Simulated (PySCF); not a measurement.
## Excitation energy of Rn⁺ by level of theory

Rn⁺ [Xe] 4f14 5d10 6s2 6p5 (2P) → Rn⁺ [Xe] 4f14 5d10 6s1 6p6 (2S), as a difference of total energies. Calculation: PySCF 2.14, in x2c-TZVPPall with one added diffuse shell each of s, p, d, f type (12s8p7d4f, 99 functions); scalar relativity by spin-free X2C-1e. Correlated levels: valence and next inner shell: [Kr] 4d10 4f14 frozen. The calculations carry no spin-orbit coupling.

```json
{"method": "UHF", "excitation energy (cm⁻¹)": "138450"}
{"method": "MP2 (valence and next inner shell)", "excitation energy (cm⁻¹)": "118190"}
{"method": "SCS-MP2 (valence and next inner shell)", "excitation energy (cm⁻¹)": "116990"}
{"method": "CCSD (valence and next inner shell)", "excitation energy (cm⁻¹)": "109700"}
{"method": "CCSD(T) (valence and next inner shell)", "excitation energy (cm⁻¹)": "90082"}
```

A first-order spin-orbit estimate (lowest level to lowest level, LS coupling) adds 1.121 eV.

The coupled-cluster amplitudes are large for the upper state (T1 above 0.03 or a double amplitude above 0.15), so a single reference is strained.
